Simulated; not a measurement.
Initial-state core-level shifts of the berkelium ion Bk+ when its valence configuration changes from [Rn] 5f9 7s1. Calculated with a radial shooting solver on a logarithmic mesh with Libxc functionals: scalar-relativistic Kohn-Sham, PBE, spin-polarised, spherical densities, point nucleus; open shells are filled with parallel spins first (spin-orbit coupling, left out, can overturn this in heavy ions). Shifts are changes of the shell-averaged eigenvalues in eV (positive: less bound).

| valence | 2s | 4s | 4f | 5p |
|---|---|---|---|---|
| 5f10 | +5.077 | +5.272 | +5.291 | +5.212 |
| 5f9 6d1 | +1.005 | +0.982 | +0.982 | +1.005 |
| 5f8 7s2 | -6.403 | -6.635 | -6.656 | -6.478 |
| 5f9 7p1 | -1.591 | -1.581 | -1.580 | -1.591 |
| 5f9 6d0.5 7s0.5 | +0.522 | +0.510 | +0.510 | +0.521 |
| 5f8.5 7s1 7p0.5 | -3.827 | -3.938 | -3.948 | -3.873 |
| 5f8.5 6d0.5 7s1 | -2.400 | -2.530 | -2.541 | -2.452 |
| 5f9.5 7s0.5 | +2.734 | +2.839 | +2.849 | +2.797 |
| 5f6.5 7s1 7p2.5 | -21.094 | -21.728 | -21.778 | -21.064 |

Timing: 10 timed runs behind this took 0.45 to 0.72 s of wall time each (median 0.59 s), on one thread (processor not recorded).
